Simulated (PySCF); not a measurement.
Isomers of C2H12FPSi3.

All values: PBE0/pcSseg-1 (PySCF) at GFN2-xTB geometries, gas phase, one conformer each.

**Question.** Rank by HOMO energy, lowest first.
A. `[CH3:1][CH2:2][Si@@H:3]([F:4])[Si@H:5]([SiH3:6])[PH2:7]` with C1–C2–Si3–F4 51°, C2–Si3–Si5–Si6 -55°, Si3–Si5–P7–H -39° and 54°
B. `[CH3:1][Si@@H:2]([PH2:3])[C@@H:4]([SiH3:5])[SiH2:6][F:7]` with C1–Si2–P3–H -70° and -163°, C1–Si2–C4–Si5 -52°, Si2–C4–Si6–F7 -59°
C. `[F:1][Si@:2]([SiH3:3])([PH2:4])[CH2:5][CH2:6][SiH3:7]` with F1–Si2–P4–H 175° and 82°, F1–Si2–C5–C6 -63°, Si2–C5–C6–Si7 178°

**Answer.** C (-7.55 eV), B (-7.39 eV), A (-7.25 eV).

**Question.** Rank by LUMO energy, lowest first.
A. `[F:1][CH2:2][Si@@H:3]([PH2:4])[SiH2:5][CH2:6][SiH3:7]` with F1–C2–Si3–P4 -94°, C2–Si3–P4–H 171° and 78°, C2–Si3–Si5–C6 56°, Si3–Si5–C6–Si7 -177°
B. `[CH3:1][CH2:2][Si@@H:3]([F:4])[Si@@H:5]([SiH3:6])[PH2:7]` with C1–C2–Si3–F4 -73°, C2–Si3–Si5–Si6 -72°, Si3–Si5–P7–H 74° and 167°
C. `[CH3:1][SiH:2]([CH3:3])[P:4]([SiH3:5])[SiH2:6][F:7]` with C1–Si2–P4–Si5 67°, Si2–P4–Si6–F7 66°
D. `[CH3:1][C@@H:2]([F:3])[SiH2:4][Si@@H:5]([SiH3:6])[PH2:7]` with C1–C2–Si4–Si5 -161°, C2–Si4–Si5–Si6 59°, Si4–Si5–P7–H -173° and -80°
E. `[CH3:1][Si@@H:2]([PH2:3])[C@H:4]([SiH3:5])[SiH2:6][F:7]` with C1–Si2–P3–H -55° and -148°, C1–Si2–C4–Si5 -170°, Si2–C4–Si6–F7 -54°
F. `[CH3:1][CH2:2][Si@@H:3]([F:4])[Si@H:5]([SiH3:6])[PH2:7]` with C1–C2–Si3–F4 51°, C2–Si3–Si5–Si6 -55°, Si3–Si5–P7–H -39° and 54°

**Answer.** B (-1.05 eV), F (-0.92 eV), D (-0.77 eV), C (-0.62 eV), A (-0.40 eV), E (-0.16 eV).

**Question.** Rank by the lowest IAO charge on any atom, highest value first.
A. `[CH3:1][SiH:2]([CH3:3])[P:4]([SiH3:5])[SiH2:6][F:7]` with C1–Si2–P4–Si5 67°, Si2–P4–Si6–F7 66°
B. `[CH3:1][CH2:2][SiH2:3][P:4]([SiH3:5])[SiH2:6][F:7]` with C1–C2–Si3–P4 -179°, C2–Si3–P4–Si5 -172°, Si3–P4–Si6–F7 67°
C. `[F:1][CH2:2][SiH2:3][SiH2:4][CH2:5][SiH2:6][PH2:7]` with F1–C2–Si3–Si4 52°, C2–Si3–Si4–C5 -60°, Si3–Si4–C5–Si6 -68°, Si4–C5–Si6–P7 180°, C5–Si6–P7–H 170° and 77°
D. `[CH3:1][Si@@H:2]([PH2:3])[C@@H:4]([SiH3:5])[SiH2:6][F:7]` with C1–Si2–P3–H -70° and -163°, C1–Si2–C4–Si5 -52°, Si2–C4–Si6–F7 -59°
E. `[CH3:1][C@@H:2]([F:3])[SiH2:4][Si@@H:5]([SiH3:6])[PH2:7]` with C1–C2–Si4–Si5 -161°, C2–Si4–Si5–Si6 59°, Si4–Si5–P7–H -173° and -80°

**Answer.** E (-0.429 e), B (-0.541 e), A (-0.709 e), C (-0.804 e), D (-0.949 e).

All values together:

```tsv
SMILES	μ (D)	HOMO (eV)	LUMO (eV)	lowest IAO charge (e)	highest IAO charge (e)	lowest Hirshfeld charge (e)	highest Hirshfeld charge (e)
C[Si@@H](P)[C@H]([SiH3])[SiH2]F	0.87	-7.42	-0.16	-0.948 (C)	+1.079 (Si)	-0.283 (C)	+0.415 (Si)
FC[SiH2][SiH2]C[SiH2]P	1.86	-7.38	-0.25	-0.804 (C)	+0.583 (Si)	-0.245 (C)	+0.282 (Si)
C[SiH](C)P([SiH3])[SiH2]F	1.97	-7.22	-0.62	-0.709 (C)	+0.915 (Si)	-0.212 (C)	+0.358 (Si)
CC[SiH2]P([SiH3])[SiH2]F	1.51	-7.26	-0.65	-0.541 (F)	+0.915 (Si)	-0.202 (F)	+0.361 (Si)
F[Si@]([SiH3])(P)CC[SiH3]	1.93	-7.55	-0.61	-0.543 (F)	+0.902 (Si)	-0.213 (F)	+0.324 (Si)
C[Si@@H](P)[C@@H]([SiH3])[SiH2]F	1.46	-7.39	0.01	-0.949 (C)	+1.082 (Si)	-0.284 (C)	+0.416 (Si)
CC[Si@@H](F)[Si@H]([SiH3])P	1.81	-7.25	-0.92	-0.551 (F)	+0.951 (Si)	-0.213 (F)	+0.351 (Si)
FC[Si@@H](P)[SiH2]C[SiH3]	1.41	-7.28	-0.40	-0.810 (C)	+0.611 (Si)	-0.243 (C)	+0.317 (Si)
C[C@@H](F)[SiH2][Si@@H]([SiH3])P	0.95	-7.32	-0.77	-0.429 (C)	+0.451 (Si)	-0.126 (C)	+0.233 (Si)
CC[Si@@H](F)[Si@@H]([SiH3])P	1.28	-7.60	-1.05	-0.550 (C/F)	+0.962 (Si)	-0.217 (F)	+0.355 (Si)
```

Conformers: `[CH3:1][Si@@H:2]([PH2:3])[C@H:4]([SiH3:5])[SiH2:6][F:7]` with C1–Si2–P3–H -55° and -148°, C1–Si2–C4–Si5 -170°, Si2–C4–Si6–F7 -54°; `[F:1][CH2:2][SiH2:3][SiH2:4][CH2:5][SiH2:6][PH2:7]` with F1–C2–Si3–Si4 52°, C2–Si3–Si4–C5 -60°, Si3–Si4–C5–Si6 -68°, Si4–C5–Si6–P7 180°, C5–Si6–P7–H 170° and 77°; `[CH3:1][SiH:2]([CH3:3])[P:4]([SiH3:5])[SiH2:6][F:7]` with C1–Si2–P4–Si5 67°, Si2–P4–Si6–F7 66°; `[CH3:1][CH2:2][SiH2:3][P:4]([SiH3:5])[SiH2:6][F:7]` with C1–C2–Si3–P4 -179°, C2–Si3–P4–Si5 -172°, Si3–P4–Si6–F7 67°; `[F:1][Si@:2]([SiH3:3])([PH2:4])[CH2:5][CH2:6][SiH3:7]` with F1–Si2–P4–H 175° and 82°, F1–Si2–C5–C6 -63°, Si2–C5–C6–Si7 178°; `[CH3:1][Si@@H:2]([PH2:3])[C@@H:4]([SiH3:5])[SiH2:6][F:7]` with C1–Si2–P3–H -70° and -163°, C1–Si2–C4–Si5 -52°, Si2–C4–Si6–F7 -59°; `[CH3:1][CH2:2][Si@@H:3]([F:4])[Si@H:5]([SiH3:6])[PH2:7]` with C1–C2–Si3–F4 51°, C2–Si3–Si5–Si6 -55°, Si3–Si5–P7–H -39° and 54°; `[F:1][CH2:2][Si@@H:3]([PH2:4])[SiH2:5][CH2:6][SiH3:7]` with F1–C2–Si3–P4 -94°, C2–Si3–P4–H 171° and 78°, C2–Si3–Si5–C6 56°, Si3–Si5–C6–Si7 -177°; `[CH3:1][C@@H:2]([F:3])[SiH2:4][Si@@H:5]([SiH3:6])[PH2:7]` with C1–C2–Si4–Si5 -161°, C2–Si4–Si5–Si6 59°, Si4–Si5–P7–H -173° and -80°; `[CH3:1][CH2:2][Si@@H:3]([F:4])[Si@@H:5]([SiH3:6])[PH2:7]` with C1–C2–Si3–F4 -73°, C2–Si3–Si5–Si6 -72°, Si3–Si5–P7–H 74° and 167°.

Cost: 10 timed runs behind this (PBE0/pcSseg-1 NMR shielding; inputs of 19 atoms) took 67 to 88 s of wall time each (median 70 s), on one thread of Arm Neoverse N1. The hosts were shared with other jobs.
